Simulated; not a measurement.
Q: The americium ion Am2+, [Rn] 5f7. Method: non-relativistic Kohn-Sham, exchange-only LDA, spin-polarised, spherical densities, point nucleus; computed with a radial shooting solver on a logarithmic mesh with Libxc functionals. Every spin shell is full or empty, so the densities are truly spherical. Functionals are evaluated on that one density, not self-consistently. Rank these orbital-free kinetic functionals by their error against the exact value of the orbitals, and give that value: Thomas-Fermi, von Weizsacker, TF + vW, TF + vW/9, TF + vW/5, APBEK, revAPBEK, Perdew 92, LKT, PG1, Ernzerhof.

A: Exact: 27679.4 hartree. From best to worst, with 100 (|E| - |E exact|)/|E exact| (equal figures are ties): APBEK +0.06, revAPBEK +0.18, Ernzerhof -0.45, Perdew 92 -0.64, TF + vW/9 -0.64, TF + vW/5 +2.33, Thomas-Fermi -4.35, PG1 +11.61, LKT +14.92, TF + vW +29.04, von Weizsacker -66.61.

Run time: the run behind this needed 0.44 s of wall time on one thread (processor not recorded).
